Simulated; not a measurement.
# M@Si12 hexagonal prisms: computed trends

6 gas-phase species were relaxed and their properties computed with B3LYP-D3(BJ)/def2-TZVP // r2SCAN-D4/def2-SVP. The level after // gave the geometry. B3LYP has the VWN-RPA correlation part, as in Gaussian.

Orbital energies are measured against the vacuum level. In the def2 sets, heavy atoms carry core potentials.

A: W@Si12 (13 atoms, charge 0, multiplicity 1)
B: Ru@Si12 (13 atoms, charge 0, multiplicity 1)
C: Os@Si12 (13 atoms, charge 0, multiplicity 1)
D: V@Si12 (13 atoms, charge 0, multiplicity 2)
E: Nb@Si12 (13 atoms, charge 0, multiplicity 2)
F: Ta@Si12 (13 atoms, charge 0, multiplicity 2)

```tsv
species	mean distance from the central atom to its bonded neighbours (Å)	dipole moment (D)
A	2.667	0.00
B	2.627	0.00
C	2.640	0.00
D	2.638	0.00
E	2.692	0.00
F	2.698	0.00
```

The mean distance from the central atom to its bonded neighbours runs from 2.627 Å (B) to 2.698 Å (F), a spread of 0.071 Å. The dipole moment is 0.00 D for all six. Ionisation energies and electron affinities were computed only for the three singlets (A–C). For these, the vertical ionisation energy (Delta-SCF) plus ε(HOMO) averages 1.14 eV, a measure of how far orbital energies of this functional are from removal energies. The fundamental gap (ionisation energy minus electron affinity) exceeds the orbital gap by 2.36 eV on average over the same three.

PBE-D3(BJ)/def2-TZVP // r2SCAN-D4/def2-SVP minus the first level at the same geometries, species by species (eV):

| species | HOMO–LUMO gap | vertical ionisation energy (Delta-SCF) | vertical electron affinity (Delta-SCF) |
|---|---|---|---|
| A | -1.31 | -0.08 | 0.06 |
| B | -1.46 | 0.09 | 0.15 |
| C | -1.37 | 0.07 | 0.17 |
| D | – | – | – |
| E | – | – | – |
| F | – | – | – |

The means cover the three singlets only. The mean shift of the HOMO–LUMO gap is -1.38 eV. The mean shift of the vertical ionisation energy (Delta-SCF) is 0.03 eV. The mean shift of the vertical electron affinity (Delta-SCF) is 0.13 eV. Orbital gaps move far more with the share of exact exchange than differences of total energies do.

Limits: lone species in the gas phase, one start for each with no search for lower structures at the DFT level, an assumed multiplicity for some, no frequency check at the DFT level, no zero-point, thermal or spin–orbit terms unless named. Members left out of the table because their bonds changed, their electronic state was unstable or doubtful, or their runs didn't finish: 1.

Codes: unnamed code.
